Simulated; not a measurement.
Program: an electronic-structure code.

Input file:

```yaml
crystal:
  periodic: [false, false, false]
  atoms:
    - { symbol: In, position_ang: [0.967316, 1.145933, 1.189678] }
    - { symbol: O, position_ang: [-0.422238, 1.130451, -0.516747] }
    - { symbol: O, position_ang: [-0.951855, -0.479149, 1.395755] }
    - { symbol: O, position_ang: [0.918619, -0.988343, -0.511649] }
    - { symbol: H, position_ang: [-0.510275, -1.234056, 0.97006] }
    - { symbol: H, position_ang: [0.365783, -0.245616, -0.895902] }
    - { symbol: H, position_ang: [-0.693921, 1.875632, -1.062948] }
    - { symbol: H, position_ang: [-1.230826, 0.056329, 0.611248] }
    - { symbol: H, position_ang: [1.557493, -1.261283, -1.179495] }
basis:
  gaussian: { orbitals: def2-SVP }
hamiltonian:
  xc: cam_b3lyp
  dispersion: d4
neb:
  order_check: false
  images: 1
  f_tol: 0.05
  max_iterations: 8
  climbing: true
  final_atoms:
    - { symbol: In, position_ang: [0.967316, 1.145933, 1.189678] }
    - { symbol: O, position_ang: [-0.422238, 1.130451, -0.516747] }
    - { symbol: O, position_ang: [-0.951855, -0.479149, 1.395755] }
    - { symbol: O, position_ang: [0.918619, -0.988343, -0.511649] }
    - { symbol: H, position_ang: [-0.510275, -1.234056, 0.97006] }
    - { symbol: H, position_ang: [0.365783, -0.245616, -0.895902] }
    - { symbol: H, position_ang: [-0.693921, 1.875632, -1.062948] }
    - { symbol: H, position_ang: [-1.230826, 0.056329, 0.611248] }
    - { symbol: H, position_ang: [1.557493, -1.261283, -1.179495] }
  initial_path: idpp
```

Run as:

```bash
$ dft run input.yaml --threads 2 --pin off --max-ram 3072MiB --backend cpu --events-out ev --progress --plain --runs-dir out
```

Task: What happens when this is run?

Result: The input was rejected before any iteration.

```
Error: invalid value for `neb.final_atoms`: is identical to crystal.atoms — the two endpoints must differ for a path to exist
```

Cost: the CAM-B3LYP-D4/def2-SVP path search behind this (9 atoms in its input) lasted 0.03 s of wall time on 2 threads of Arm Neoverse V1. The host was shared, so the time is rough. The program was a development build.
